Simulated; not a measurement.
Values are calculated unless marked as measured or tabulated.
The cobalt ion Co3+, configuration [Ar] 3d6 (the NIST ground configuration).

Code: a radial shooting solver on a logarithmic mesh with Libxc functionals. Model: non-relativistic Kohn-Sham, PBE, spin-polarised, spherical densities, point nucleus; open shells are filled with parallel spins first.

Energy parts (eV):
total: -37559.866
kinetic: 37533.223
electron-nucleus: -88592.853
Hartree: 15077.795
exchange-correlation: -1578.032

Orbitals (lengths in bohr, moments of r in powers of bohr; r(max) is where P^2 peaks):
orbital,occ.,eigenvalue (eV),<r^2>,<1/r>,r(max),<r>
1s down,1,-7554.522,0.004342,26.51,0.03750,0.05691
1s up,1,-7554.512,0.004342,26.51,0.03750,0.05691
2s up,1,-922.7682,0.07905,5.702,0.2161,0.2589
2s down,1,-920.4158,0.07878,5.712,0.2159,0.2585
2p up,3,-806.0754,0.06292,5.658,0.1733,0.2264
2p down,3,-804.3304,0.06264,5.667,0.1731,0.2260
3s up,1,-140.0070,0.6938,1.820,0.6745,0.7760
3s down,1,-135.1559,0.7001,1.810,0.6757,0.7793
3p up,3,-104.9928,0.7645,1.701,0.6785,0.8068
3p down,3,-100.2160,0.7763,1.688,0.6803,0.8124
3d up,5,-47.2120,1.079,1.400,0.6508,0.9256
3d down,1,-42.6739,1.161,1.369,0.6587,0.9560
4s up,0,-32.6330,5.409,0.6019,1.955,2.191
4s down,0,-31.0704,5.640,0.5865,1.993,2.237
4p up,0,-25.1925,7.034,0.5243,2.219,2.494
4p down,0,-23.8891,7.408,0.5093,2.264,2.558

The highest occupied level is 3d down at -42.674 eV. The spin density at the nucleus is -0.945 e/bohr^3 (1s -0.028, 2s -2.010, 3s 1.093), a Fermi contact field of -49.6 T. Summed over all electrons, <r^2> = 13.11 bohr^2, which gives a Langevin (diamagnetic) susceptibility term of -10.4 x 10^-6 cm^3/mol. Spin moment in Bohr magnetons: 4. Virial ratio -V/T = 2.00071. For comparison, the ionisation energy in NIST's Atomic Spectra Database is 51.3 eV (semi-empirical). In exact Kohn-Sham theory the highest level is minus the ionisation energy, but local and semilocal functionals leave it too shallow, through self-interaction and a potential that decays too fast; potentials with the right tail come closer. The electron density at the nucleus is 1.337e+04 e/bohr^3.

Run time: the calculation behind this took 0.19 s of wall time on one thread of Arm Neoverse N1. The host was shared with other jobs.
